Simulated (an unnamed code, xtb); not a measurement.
PBE-D3(BJ) against CCSD(T) for [PH4]+, multiplicity 1. Each level is taken at its own relaxed geometries (xtb for GFN1-xTB, GFN2-xTB; the unnamed code for the rest; where no basis is named, def2-TZVP; correlated levels with the program's default frozen cores; DFT functionals carry a dispersion term only where D3 is named; B3LYP without a tag has the VWN-RPA local term).

The structure compared is the lowest at CCSD(T) among those that both levels reach and that pass the checks made (modes over 15 cm⁻¹, clear bonding, no singlet with degenerate open orbitals and, where defined, T1 under 0.022 for singlets or 0.03 for open shells and <S²> within 0.1 of the pure value). Its geometry at CCSD(T):

```xyz
5

P      0.0000     0.0000     0.0000
H      1.1404     0.0000     0.8064
H      0.0000     1.1404    -0.8064
H     -1.1404     0.0000     0.8064
H      0.0000    -1.1404    -0.8064
```
Charge +1, spin multiplicity 1.

```
quantity                               GFN1-xTB  GFN2-xTB  B3LYP/6-31G*  HF/STO-3G     HF  PBE-D3(BJ)    MP2  CCSD(T)  PBE-D3(BJ) − CCSD(T)
-------------------------------------  --------  --------  ------------  ---------  -----  ----------  -----  -------  --------------------
mean P–H bond (Å)                         1.358     1.375         1.400      1.382  1.385       1.411  1.393    1.397                +0.014
highest mode (cm⁻¹)                        2575      2466          2613       3100   2693        2484   2631     2586                  -102
harmonic zero-point energy (kcal/mol)     21.46     20.56         22.40      26.33  23.59       21.28  22.66    22.25                 -0.98
```

The ab initio and DFT runs are restricted. Only some starts were tried; other isomers or loose complexes may lie lower. Modes are matched by rank, not by symmetry. 

CCSD(T) is a level with limits of its own, so these are differences from it and not errors. Differences are taken before rounding.
Bonds are judged by distance (1.2 times the sum of covalent radii, 1.32 for bridging hydrogen, 1.5 where pieces are held stiffly; atoms across a flat four-ring of two O, N, S or halogen bridges, and doubly bridged s-block atoms, are not joined).
